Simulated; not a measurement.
Consider the ligand exchange at a B–S bond: `SB1CO1` + NH₃ → `NB1CO1` + H₂S.

Program: an electronic-structure code. Geometries: PBE0-D4/def2-TZVP. ΔE: electronic, gas phase. CBS: MP2 limit from def2 TZ/QZ plus the TZ coupled-cluster correction, frozen cores. This one scheme is used for every species. Functionals use def2-TZVPP. Each species was taken in one conformer, which may not be the lowest.

`SB1CO1`:

Z-matrix (Å, degrees):
```
C
B 1 1.506
O 1 1.497 2 52.9
H 1 1.086 2 122.1 3 -95.6
H 1 1.086 2 122.1 3 95.5
S 2 1.770 1 156.2 3 -180.0
H 6 1.346 2 95.5 1 180.0
```

NH₃:

Cartesian coordinates in Å:
```
N -0.032 0.246 -0.133
H -0.442 -0.520 -0.654
H 0.945 0.021 0.008
H -0.470 0.252 0.780
```

`NB1CO1`:

```xyz
8

N     1.212    0.909   -0.089
B     0.027    0.209    0.045
C    -0.915   -0.966   -0.003
O    -1.247    0.427    0.430
H     1.292    1.886    0.134
H     2.059    0.483   -0.415
H    -0.991   -1.687    0.807
H    -1.437   -1.260   -0.910
```

H₂S:

```xyz
3

S    -0.497   -0.364   -0.063
H     0.732   -0.367   -0.601
H    -0.235    0.731    0.665
```

| species | revPBE energy (Eh) |
| --- | --- |
| `SB1CO1` | -538.15501 |
| NH₃ | -56.56749 |
| `NB1CO1` | -195.39925 |
| H₂S | -399.33360 |

Work out ΔE.

ΔE = (-195.39925) + (-399.33360) − (-538.15501) − (-56.56749) = -0.01035 Eh = -27.2 kJ/mol. CCSD(T)/CBS gives -32.3 kJ/mol.

What do rigid-rotor, harmonic-oscillator terms from PBE0-D4/def2-TZVP frequencies (298.15 K, 1 bar) make of the CCSD(T)/CBS value? (Estimate.)

The program gave: ΔZPE = -5.3 kJ/mol, ΔH = -38.0 kJ/mol, ΔS = 3 J/(mol·K), ΔG = -38.8 kJ/mol.

Largest T1 diagnostic among the species: 0.015.

From PBE to PBE0 (25 % exact exchange), in def2-TZVPP and without D4, ΔE moves by −3.9 kJ/mol. Leaving LDA and LC-ωPBE aside and taking each functional with its dispersion term where it has one, the values, not all of them listed here, spread over 16.3 kJ/mol, from CAM-B3LYP-D4 to revPBE-D4. LDA lies −9.2 kJ/mol from PBE without D4. At CCSD(T), def2-SVP lies −7.6 kJ/mol from the extrapolated value and def2-TZVPP −0.4 kJ/mol.

Wall times of runs on species here (3 to 8 atoms): CCSD(T)/def2-SVP single point (4 runs), 0.15 to 1.9 s each; PBE0-D4/def2-TZVPP single point (4 runs), 0.25 to 2 s each; PBE-D4/def2-TZVPP single point (4 runs), 0.2 to 2 s each; B3LYP-D4/def2-TZVPP single point (4 runs), 0.25 to 2.7 s each; PBE0-D4/def2-TZVP relaxation (4 runs), 0.6 to 17 s each; PBE0-D4/def2-TZVP vibrational analysis (4 runs), 2.9 to 77 s each. They ran on 2 threads of various AMD EPYC and Arm Neoverse processors (where recorded). Some hosts were shared with other jobs. The program was a development build.
